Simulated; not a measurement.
**Nudged elastic band run: FeB9N9**

Input file:

```yaml
crystal:
  lattice:
    - [7.53, 0.0, 0.0]
    - [-3.765, 6.521171, 0.0]
    - [0.0, 0.0, 12.0]
  atoms:
    - { symbol: B, position: [0.00593158, 0.00132858, 0.09183861] }
    - { symbol: "N", position: [0.22910833, 0.11418216, 0.08332275] }
    - { symbol: B, position: [0.00609149, 0.33783739, 0.08133692] }
    - { symbol: "N", position: [0.22803325, 0.44716608, 0.08162209] }
    - { symbol: B, position: [0.0053589, 0.66910695, 0.08214517] }
    - { symbol: "N", position: [0.22769488, 0.78022349, 0.08267495] }
    - { symbol: B, position: [0.33902393, 0.00249805, 0.08224453] }
    - { symbol: "N", position: [0.56091967, 0.11356932, 0.08121698] }
    - { symbol: B, position: [0.33948867, 0.33583338, 0.08141645] }
    - { symbol: "N", position: [0.56106348, 0.44668714, 0.0794797] }
    - { symbol: B, position: [0.33894282, 0.66948019, 0.08187417] }
    - { symbol: "N", position: [0.56082189, 0.77987774, 0.08174562] }
    - { symbol: B, position: [0.67041565, 0.00168716, 0.08360298] }
    - { symbol: "N", position: [0.8939836, 0.11474204, 0.08428067] }
    - { symbol: B, position: [0.67193684, 0.3356966, 0.08024762] }
    - { symbol: "N", position: [0.89419086, 0.44711197, 0.08015918] }
    - { symbol: B, position: [0.67193451, 0.66851179, 0.0814069] }
    - { symbol: "N", position: [0.89343405, 0.77853837, 0.08397819] }
    - { symbol: Fe, position: [-0.03950433, 0.09397989, 0.26790594], spin: 2.96 }
magnetization:
  spin_polarized: true
basis:
  ecutwfc: 420.0
kpoints:
  mp_grid: { grid: [2, 2, 1] }
hamiltonian:
  xc: pbe
scf:
  occupations: { method: gaussian, width: 0.02 }
  lower_state_search: "off"
neb:
  images: 7
  f_tol: 0.05
  initial_path: linear
  max_iterations: 28
  optimiser: fire
  spring: 1.0
  final_atoms:
    - { symbol: B, position: [0.00374898, 0.00168716, 0.08360298] }
    - { symbol: "N", position: [0.22731693, 0.11474204, 0.08428067] }
    - { symbol: B, position: [0.00527017, 0.3356966, 0.08024762] }
    - { symbol: "N", position: [0.22752419, 0.44711197, 0.08015918] }
    - { symbol: B, position: [0.00526784, 0.66851179, 0.0814069] }
    - { symbol: "N", position: [0.22676738, 0.77853837, 0.08397819] }
    - { symbol: B, position: [0.33926491, 0.00132858, 0.09183861] }
    - { symbol: "N", position: [0.56244166, 0.11418216, 0.08332275] }
    - { symbol: B, position: [0.33942482, 0.33783739, 0.08133692] }
    - { symbol: "N", position: [0.56136658, 0.44716608, 0.08162209] }
    - { symbol: B, position: [0.33869223, 0.66910695, 0.08214517] }
    - { symbol: "N", position: [0.56102821, 0.78022349, 0.08267495] }
    - { symbol: B, position: [0.67235726, 0.00249805, 0.08224453] }
    - { symbol: "N", position: [0.894253, 0.11356932, 0.08121698] }
    - { symbol: B, position: [0.672822, 0.33583338, 0.08141645] }
    - { symbol: "N", position: [0.89439681, 0.44668714, 0.0794797] }
    - { symbol: B, position: [0.67227615, 0.66948019, 0.08187417] }
    - { symbol: "N", position: [0.89415522, 0.77987774, 0.08174562] }
    - { symbol: Fe, position: [0.293829, 0.09397989, 0.26790594] }
  order_check: true
```

Run as:

```bash
$ dft run input.yaml --threads 2 --pin off --max-ram 5120MiB --backend cpu --events-out ev --progress --plain --runs-dir out
```

Output, in part (warnings, iteration lines):

```
NEB end point (image 0): max|allowed force component| = 1.700e-2 eV/Å (the criterion of neb.relax_end_points is 1.000e-2)
NEB end point (image 8): max|allowed force component| = 1.701e-2 eV/Å (the criterion of neb.relax_end_points is 1.000e-2)
NEB iter   1: max|band force component| = 3.722e-1 eV/Å  barrier→ = 0.0490 eV  barrier← = 0.0490 eV  CI = image 2  Δτ_max = 0.0064 Å  (277 SCF iters)
NEB iter   2: max|band force component| = 2.975e-1 eV/Å  barrier→ = 0.0447 eV  barrier← = 0.0447 eV  CI = image 2  Δτ_max = 0.0107 Å  (86 SCF iters)
NEB iter   3: max|band force component| = 3.074e-1 eV/Å  barrier→ = 0.0434 eV  barrier← = 0.0434 eV  CI = image 2  Δτ_max = 0.0012 Å  (88 SCF iters)
NEB iter   4: max|band force component| = 2.116e-1 eV/Å  barrier→ = 0.0425 eV  barrier← = 0.0425 eV  CI = image 2  Δτ_max = 0.0023 Å  (44 SCF iters)
NEB iter   5: max|band force component| = 1.833e-1 eV/Å  barrier→ = 0.0416 eV  barrier← = 0.0416 eV  CI = image 2  Δτ_max = 0.0030 Å  (62 SCF iters)
NEB iter   6: max|band force component| = 1.549e-1 eV/Å  barrier→ = 0.0414 eV  barrier← = 0.0414 eV  CI = image 2  Δτ_max = 0.0001 Å  (69 SCF iters)
NEB iter   7: max|band force component| = 1.539e-1 eV/Å  barrier→ = 0.0413 eV  barrier← = 0.0413 eV  CI = image 2  Δτ_max = 0.0003 Å  (25 SCF iters)
NEB iter   8: max|band force component| = 1.520e-1 eV/Å  barrier→ = 0.0412 eV  barrier← = 0.0412 eV  CI = image 2  Δτ_max = 0.0004 Å  (28 SCF iters)
[... lines left out ...]
NEB iter  28: max|band force component| = 5.485e-2 eV/Å  barrier→ = 0.0375 eV  barrier← = 0.0375 eV  CI = image 2  Δτ_max = 0.0030 Å  (46 SCF iters)
Error: NEB band did not converge after 28 iterations: max|band force component| = 5.49e-2 eV/Å (threshold 5.0e-2); raise `neb.max_iterations` in a new run, which can start from the last band evaluated (`neb.initial_path`, with `crystal.atoms` and `neb.final_atoms` set to its first and last images), …
```

The run ended unconverged. The band didn't meet its force threshold, so its energies are provisional: the largest band force was still 0.05 eV/Å, and over the last iterations the top stayed at 0.04 eV. No Hubbard correction was used and the magnetic state wasn't searched. Limits of this set-up: coarse k mesh, slab without dipole correction, a typed lattice constant that wasn't relaxed here.

Final band (atoms are numbered from 1 in the order of the input):

```
image  path coordinate (Å)  energy (eV)  B1–Fe19 (Å)  N14–Fe19 (Å)  N2–Fe19 (Å)
    0                 0.00        0.000         2.30          2.28         2.95
    1                 0.31        0.012         2.23          2.36         2.74
    2                 0.64        0.037         2.19          2.50         2.53
    3                 0.93        0.020         2.21          2.68         2.39
    4                 1.24        0.002         2.28          2.88         2.30
    5                 1.54        0.005         2.39          3.09         2.25
    6                 1.85        0.016         2.55          3.32         2.23
    7                 2.16        0.009         2.74          3.56         2.24
    8                 2.47        0.000         2.94          3.81         2.28
```

The run took 20 min on 2 threads of Intel(R) Xeon(R) 6975P-C (Granite Rapids), with other jobs on the host, peak memory 2.4 GiB.
